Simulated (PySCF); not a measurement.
Correlation energy of Bi³⁺ (bismuth, charge +3)

[Xe] 4f14 5d10 6s2, closed-shell 1S. Calculation: PySCF 2.14, in Sapporo-DKH3-DZP-2012 (8s7p6d2f, 73 functions); scalar relativity by spin-free X2C-1e. Frozen: [Kr] 4d10 4f14; 20 electrons correlated.

```csv
level,correlation energy (mhartree)
CCSD,-468.76
(T),-5.88
CCSD(T),-474.64
```

Diagnostics: T1 = 0.0045, D1 = 0.0155, largest double amplitude 0.057.

**Question.** Is a single reference adequate?

**Answer.** Yes, within this model without spin-orbit coupling: T1 lies below 0.03 and no double amplitude reaches 0.07.
